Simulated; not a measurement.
One start relaxed at several levels (unnamed code in def2-TZVP with def2 ECPs; the program runs unrestricted): [ZnI2]+, multiplicity 2.

```xyz
3

Zn     0.0002    -0.0140     0.0104
I     -0.2365     1.9008    -1.5283
I      0.2363    -1.8868     1.5179
```
Charge +1, spin multiplicity 2.

Bonds are judged by distance (1.2 times the sum of covalent radii, 1.32 for bridging hydrogen, 1.5 where pieces are held stiffly; atoms across a flat four-ring of two O, N, S or halogen bridges, and doubly bridged s-block atoms, are not joined).

The multiplicity alone is fixed; the levels may sit in different spatial states.

```tsv
level	first stationary point	lowering from it (kcal/mol)	final structure	point group	I–Zn bonds (Å)	lowest mode (cm⁻¹)	rough cost (core-s, shared machine)
PBE	minimum	0.0	same bonds, linear	D∞h	2.457	52	400
r2SCAN	minimum	0.0	same bonds, linear	D∞h	2.433	52	2000
B3LYP (VWN5)	minimum	0.0	same bonds, linear	D∞h	2.464	50	400
PBE0	minimum	0.0	same bonds, linear	D∞h	2.442	49	500
```

No other multiplicity that converged ends lower. Spin–orbit coupling is left out, which matters for heavy atoms.
PBE: At the end point <S²> = 0.75.
r2SCAN, B3LYP (VWN5), PBE0: At the end point <S²> = 0.76.
